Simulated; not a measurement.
A nudged elastic band was laid between two geometries of CH6BN + ClH (11 atoms, charge 0, multiplicity 1).

Theory: RKS B3LYP-D4/6-31G* in the program.

```
movable images  : 5
climbing image  : yes
spring          : 5.0 eV/Å²
optimiser       : quadratic models (default)
start path      : through a guess of the saddle point
force threshold : 0.03 eV/Å
iteration limit : 60
end points      : relaxed
```

Initial state:

```xyz
11
Properties=species:S:1:pos:R:3
B -0.015 0.218 0.051
N 0.028 0.149 1.464
H -0.805 0.238 2.034
H 0.882 0.299 1.988
H 1.041 0.273 -0.513
C -1.375 0.163 -0.733
H -1.400 -0.730 -1.375
H -2.269 0.142 -0.097
H -1.464 1.019 -1.416
Cl 0.001 -3.127 1.826
H 0.043 -1.831 1.605
```

Final state:

```xyz
11
Properties=species:S:1:pos:R:3
B 0.054 -0.471 0.084
N -0.112 -0.226 1.744
H -1.020 0.181 1.975
H 0.616 0.391 2.105
H 1.048 0.135 -0.219
C -1.309 -0.020 -0.617
H -2.186 -0.577 -0.255
H -1.510 1.054 -0.480
H -1.253 -0.192 -1.698
Cl 0.370 -2.337 -0.029
H -0.033 -1.125 2.224
```

Problem. Which bonds break or form, and what moves?

Solution. Bonds broken: Cl10–H11. Bonds formed: B1–Cl10, N2–H11. CH6BN + ClH becomes CH7BClN.

Problem. Give the energies along the band, and the barrier.

Solution. It converged. The highest image is number 3 of 0 to 6, 55.8 kJ/mol above the first end and 106.0 kJ/mol above the last; the last end lies 50.2 kJ/mol below the first. The profile has 2 maxima (images 1, 3) with wells between them (image 2): this band takes more than one step, which may be the mechanism or a detour left from its start path. A vibrational analysis at the climbing image gives one clearly imaginary mode, 749i cm⁻¹: a first-order saddle point. The orbitals stay closed-shell, which can raise the energy where a bond breaks towards radicals; this wasn't checked here.

```json
{"image": "0", "path coordinate (Å)": "0.00", "energy (kJ/mol)": "0.0", "Cl10–H11 (Å)": "1.32", "B1–Cl10 (Å)": "3.79", "N2–H11 (Å)": "1.98"}
{"image": "1", "path coordinate (Å)": "1.33", "energy (kJ/mol)": "3.7", "Cl10–H11 (Å)": "1.32", "B1–Cl10 (Å)": "3.73", "N2–H11 (Å)": "1.98"}
{"image": "2", "path coordinate (Å)": "2.66", "energy (kJ/mol)": "1.5", "Cl10–H11 (Å)": "1.31", "B1–Cl10 (Å)": "3.78", "N2–H11 (Å)": "1.98"}
{"image": "3", "path coordinate (Å)": "3.98", "energy (kJ/mol)": "55.8", "Cl10–H11 (Å)": "1.66", "B1–Cl10 (Å)": "2.79", "N2–H11 (Å)": "1.21"}
{"image": "4", "path coordinate (Å)": "4.46", "energy (kJ/mol)": "20.4", "Cl10–H11 (Å)": "1.91", "B1–Cl10 (Å)": "2.35", "N2–H11 (Å)": "1.06"}
{"image": "5", "path coordinate (Å)": "4.94", "energy (kJ/mol)": "-39.0", "Cl10–H11 (Å)": "2.24", "B1–Cl10 (Å)": "1.97", "N2–H11 (Å)": "1.02"}
{"image": "6", "path coordinate (Å)": "5.42", "energy (kJ/mol)": "-50.2", "Cl10–H11 (Å)": "2.59", "B1–Cl10 (Å)": "1.90", "N2–H11 (Å)": "1.02"}
```

Problem. What is the geometry of the highest image?

Solution. 
```xyz
11
Properties=species:S:1:pos:R:3
B -0.049 0.078 0.191
N -0.090 -0.206 1.678
H -0.996 -0.141 2.142
H 0.647 0.196 2.254
H 1.009 0.427 -0.222
C -1.378 0.094 -0.617
H -2.191 -0.476 -0.155
H -1.713 1.140 -0.716
H -1.227 -0.280 -1.634
Cl 0.490 -2.645 0.448
H 0.165 -1.375 1.466
```

Run time: 7.7 min on 1 thread of Arm Neoverse V2, on a shared host, peak memory 0.16 GiB.
